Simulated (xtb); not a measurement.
Here is a job for xtb: a single point on dichloromethane in a triplet state, which is an excited state (the ground state is a singlet), at a fixed geometry.
```
$ xtb mol.xyz --gfn 0 --uhf 2 --json

# file mol.xyz
5

Cl    -1.44920000     0.86250000    -0.04120000
C     -0.00220000    -0.15550000     0.00900000
Cl     1.47330000     0.81980000    -0.05570000
H     -0.00570000    -0.71150000     0.94580000
H     -0.01620000    -0.81530000    -0.85780000
```

Problem. Estimate the total energy that GFN0-xTB (xtb 6.7.1) returns for this input.

Solution. -11.5930 Eh

Problem. Give the partial charges in atom order at the level GFN0-xTB.

Solution. Cl1 -0.14, C2 0.06, Cl3 -0.14, H4 0.11, H5 0.11
